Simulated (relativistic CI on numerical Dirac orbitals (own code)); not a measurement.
**Calculated levels, Th XLII**

Method of calculation: Dirac-Coulomb-Breit CI, orbitals from a KLI potential per configuration, model QED (radiative potential, 1s self-energy scaled to tabulated hydrogen-like ionisation energies), unscaled Slater integrals (own radial code, finite nucleus).

Configurations in the expansion (outside the closed core [Ar] 3d10): 4s²4p⁶4d¹⁰4f³, 4s²4p⁶4d⁹4f⁴, 4s²4p⁶4d¹⁰4f²5s, 4s²4p⁵4d¹⁰4f⁴, 4s²4p⁶4d¹⁰4f²5p, 4s²4p⁶4d¹⁰4f5s², 4s4p⁶4d¹⁰4f⁴, 4s²4p⁴4d¹⁰4f⁵, 4s²4p⁶4d¹⁰4f5s5p, 4s²4p⁶4d¹⁰4f²5d, 4s²4p⁶4d⁹4f³5s, 4s²4p⁶4d¹⁰4f5p², 4s²4p⁶4d¹⁰4f5s5d, 4s²4p⁶4d⁹4f²5s², 4s²4p⁶4d¹⁰4f²5f, 4s²4p⁶4d⁹4f³5p, 4s²4p⁶4d¹⁰4f5p5d, 4p⁶4d¹⁰4f⁵, 4s²4p⁶4d¹⁰4f²5g, 4s²4p⁶4d¹⁰4f²6s, 4s²4p⁶4d¹⁰4f5d², 4s²4p⁶4d¹⁰4f²6p, 4s²4p⁵4d¹⁰4f³5s, 4s²4p⁵4d¹⁰4f²5s², 4s²4p⁶4d¹⁰4f²6d, 4s²4p⁶4d¹⁰4f²6g, 4s²4p⁶4d¹⁰4f²7s, 4s4p⁶4d¹⁰4f²5s², 4p⁶4d¹⁰4f⁴5s. Levels of other configurations are missing.

The lowest level is 4s²4p⁶4d¹⁰4f³ ⁴I°9/2, with 66 % of that term; Hund's rules for 4s²4p⁶4d¹⁰4f³ give ⁴I° with J = 9/2, in agreement.

```
No.  Configuration  Term     J  E (cm⁻¹)    %  Next component (%)  Landé g
  1  4s²4p⁶4d¹⁰4f³   ⁴I°   9/2         0   66              28 ²H°    0.796
  2  4s²4p⁶4d¹⁰4f³   ⁴F°   3/2     58143   40              39 ²D°    0.761
  3  4s²4p⁶4d¹⁰4f³   ⁴I°  11/2     87490   89              10 ²H°    0.973
  4  4s²4p⁶4d¹⁰4f³   ⁴G°   5/2     92614   47              28 ²F°    0.783
  5  4s²4p⁶4d¹⁰4f³   ²G°   9/2    119900   35              25 ⁴I°    0.999
  6  4s²4p⁶4d¹⁰4f³   ⁴I°  13/2    133204   53              40 ²K°    1.030
  7  4s²4p⁶4d¹⁰4f³   ⁴F°   5/2    140315   64              19 ⁴G°    0.966
  8  4s²4p⁶4d¹⁰4f³   ⁴S°   3/2    142390   42              28 ⁴F°    1.336
  9  4s²4p⁶4d¹⁰4f³   ²G°   7/2    143042   53              28 ⁴F°    1.002
 10  4s²4p⁶4d¹⁰4f³   ²K°  15/2    161710   44              30 ²L°    1.057
 11  4s²4p⁶4d¹⁰4f³   ⁴G°   7/2    166811   64              22 ⁴F°    1.057
 12  4s²4p⁶4d¹⁰4f³   ⁴D°   1/2    187731   58              42 ²P°    0.274
 13  4s²4p⁶4d¹⁰4f³   ²H°  11/2    188066   41              37 ²I°    1.058
 14  4s²4p⁶4d¹⁰4f³   ⁴D°   3/2    189001   43              34 ²D°    1.068
 15  4s²4p⁶4d¹⁰4f³   ⁴D°   5/2    189939   40              34 ²D°    1.122
 16  4s²4p⁶4d¹⁰4f³   ²H°   9/2    199663   28              27 ⁴F°    1.118
 17  4s²4p⁶4d¹⁰4f³   ²K°  13/2    205183   49              47 ⁴I°    1.015
 18  4s²4p⁶4d¹⁰4f³   ²H°   9/2    231905   39              31 ⁴G°    1.071
 19  4s²4p⁶4d¹⁰4f³   ⁴I°  15/2    236544   51              49 ²L°    1.067
 20  4s²4p⁶4d¹⁰4f³   ⁴F°   7/2    237918   46              42 ²G°    1.060
 21  4s²4p⁶4d¹⁰4f³   ²H°  11/2    241141   74              11 ²I°    1.070
 22  4s²4p⁶4d¹⁰4f³   ²D°   3/2    250033   33              33 ⁴S°    1.246
 23  4s²4p⁶4d¹⁰4f³   ²D°   5/2    265563   72              18 ⁴F°    1.177
 24  4s²4p⁶4d¹⁰4f³   ²H°   9/2    272755   51              27 ⁴G°    1.053
 25  4s²4p⁶4d¹⁰4f³   ⁴D°   7/2    275474   75              14 ²F°    1.329
 26  4s²4p⁶4d¹⁰4f³   ⁴G°  11/2    278875   45              35 ²I°    1.110
 27  4s²4p⁶4d¹⁰4f³   ²P°   1/2    281717   58              42 ⁴D°    0.378
 28  4s²4p⁶4d¹⁰4f³   ²I°  13/2    288108   89              11 ²K°    1.056
 29  4s²4p⁶4d¹⁰4f³   ²L°  17/2    294770  100                        1.053
 30  4s²4p⁶4d¹⁰4f³   ²D°   3/2    297680   47              36 ⁴D°    1.007
 31  4s²4p⁶4d¹⁰4f³   ²F°   5/2    310388   50              32 ⁴D°    0.997
 32  4s²4p⁶4d¹⁰4f³   ²K°  15/2    330240   56              24 ⁴I°    1.067
 33  4s²4p⁶4d¹⁰4f³   ²G°   9/2    333082   68              15 ⁴F°    1.123
 34  4s²4p⁶4d¹⁰4f³   ²G°   7/2    347655   47              42 ²F°    1.036
 35  4s²4p⁶4d¹⁰4f³   ²F°   7/2    359051   58              29 ²G°    1.085
 36  4s²4p⁶4d¹⁰4f³   ²G°   9/2    366157   67              25 ²H°    1.074
 37  4s²4p⁶4d¹⁰4f³   ²D°   3/2    373553   46              36 ²P°    1.083
 38  4s²4p⁶4d¹⁰4f³   ²H°  11/2    374306   55              27 ⁴G°    1.104
 39  4s²4p⁶4d¹⁰4f³   ²D°   5/2    394295   58              24 ²F°    1.117
 40  4s²4p⁶4d¹⁰4f³   ²F°   5/2    482120   92               5 ²D°    0.883
 41  4s²4p⁶4d¹⁰4f³   ²F°   7/2    486865   71              19 ²G°    1.106
 42     4d⁹4f⁴(3H)    ⁴H   9/2   2290573   21               19 ⁶I    0.943
 43     4d⁹4f⁴(5I)    ⁶H   7/2   2300438   23               20 ⁴H    0.799
 44     4d⁹4f⁴(5I)    ⁶H   5/2   2320876   33               23 ⁶G    0.667
 45     4d⁹4f⁴(3H)    ⁴I  11/2   2322605   20               18 ⁶K    0.946
```

Energies count from the lowest computed level; ° marks odd parity. Percentages are summed over parent terms; the parents shown are those of the largest component, closed shells are left out there.

The mean weight of the leading LS term, summed over parents, in these 45 levels is 53 %, and that of the leading jj configuration (from the same eigenvectors) 85 %, so jj coupling describes them better and the LS labels are nominal.

At this charge energies of transitions that change n are usually good to better than 1 %, and those within a shell (Δn = 0) to a few per cent.

LS names give the leading component of a level, which can be under half, so a name can repeat, a term be missing and a line seem to break the LS rules.

The calculation behind this needed 18 s of wall time on one thread (processor not recorded).
